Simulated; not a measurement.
Computed with an electronic-structure code on PBE0-D4/def2-TZVP structures; ΔE is electronic, products minus reactants. CCSD(T)/CBS is the MP2 limit (def2-TZVPP, def2-QZVPP) plus CCSD(T) − MP2 in def2-TZVPP, frozen cores. This one scheme is used for every species. Functionals use def2-TZVPP. HSE06 is defined as in plane-wave codes. def2 core potentials past Kr. For I outer-core shells are correlated without core-valence functions, which leaves a few kJ/mol of doubt a bond. One conformer a species, not always the lowest.

`N[SiH](Cl)CCl` + HI → `ClC[SiH](Cl)I` + NH₃  (ligand exchange at the Si–N bond)

| level | ΔE (kJ/mol) | difference from CCSD(T)/CBS |
| --- | --- | --- |
| PBE0-D4 | -24.2 | -0.3 |
| HSE06-D4 | -24.8 | -0.9 |
| ωB97M-V | -15.5 | 8.4 |
| B2PLYP | -15.4 | 8.5 |
| PBE | -23.6 | 0.3 |
| revPBE | -26.3 | -2.4 |
| BLYP | -13.2 | 10.7 |
| r2SCAN | -18.5 | 5.4 |
| PBE0 | -22.0 | 1.9 |
| r2SCANh | -18.5 | 5.4 |
| HSE06 | -22.4 | 1.5 |
| CCSD/def2-SVP | -7.0 | 16.9 |
| MP2/def2-TZVPP | -24.4 | -0.5 |
| CCSD/def2-TZVPP | -11.9 | 12.0 |
| CCSD(T)/def2-TZVPP | -14.4 | 9.5 |
| HF/CBS(def2) | -7.3 | 16.6 |
| CCSD(T)/CBS | -23.9 | 0 |

Largest T1 diagnostic among the species: 0.009.

At CCSD(T), def2-SVP lies +15.5 kJ/mol from the extrapolated value and def2-TZVPP +9.5 kJ/mol. The D4 term adds −4.1 kJ/mol with B3LYP and −2.2 kJ/mol with PBE0; it sums over pairs of atoms, weighted by their polarisabilities, and B3LYP, whose exchange is more repulsive, gets the larger term. From BLYP to BHLYP (50 % exact exchange), in def2-TZVPP and without D4, ΔE moves by +4.0 kJ/mol.

B3LYP here is the variant with VWN-RPA as its local correlation; programs differ in this.

CCSD(T)/CBS has its own doubt, a few kJ/mol and more with outer-core shells, so smaller differences from it don't rank the levels.

Wall times of runs on species here (2 to 10 atoms): PBE0-D4/def2-TZVPP single point (4 runs), 0.35 to 8.5 s each on 2 to 4 threads; CCSD(T)/def2-QZVPP single point (2 runs), 2.6 to 10 s each on 2 threads; PBE0-D4/def2-TZVP relaxation (4 runs), 2 to 37 s each on 2 to 4 threads; CCSD(T)/def2-TZVPP single point (4 runs), 0.8 s to 4.6 min each on 2 to 4 threads. They ran on AMD EPYC 7R13 or Arm Neoverse V2 (where recorded). Some hosts were shared, and the program was a development build.
